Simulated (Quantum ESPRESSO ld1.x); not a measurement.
Lr LXXXIII, configuration [Ar] 3d3.

Calculated with ld1.x of Quantum ESPRESSO 7.5: scalar-relativistic Kohn-Sham, LDA (Slater exchange, Perdew-Wang correlation), spin-polarised, spherical densities, point nucleus; open shells are filled with parallel spins first.

Energy parts (hartree):
part                      energy
total                 -29189.764
kinetic                38386.942
electron-nucleus      -70087.293
Hartree                 2800.015
exchange-correlation    -289.429

Orbitals (lengths in bohr, moments of r in powers of bohr; <r^-3> diverges for s and p1/2):
orbital,occ.,eigenvalue (hartree),<r^-3>,<1/r>
1s up,1,-5934.82,-,154.7
1s down,1,-5934.79,-,154.7
2s up,1,-1369.86,-,36.63
2s down,1,-1369.08,-,36.65
2p up,3,-1136.39,79170,28.14
2p down,3,-1135.65,79270,28.15
3s up,1,-524.977,-,13.91
3s down,1,-523.889,-,13.89
3p up,3,-459.408,22580,11.58
3p down,3,-458.387,22510,11.56
3d up,3,-419.505,2276,10.58
3d down,0,-418.252,2272,10.57

The highest occupied level is 3d up at -11415.3 eV. The density falls to 0.001 e/bohr^3 at r = 0.42 bohr.

The calculation behind this needed 0.71 s of wall time on one thread (processor not recorded).
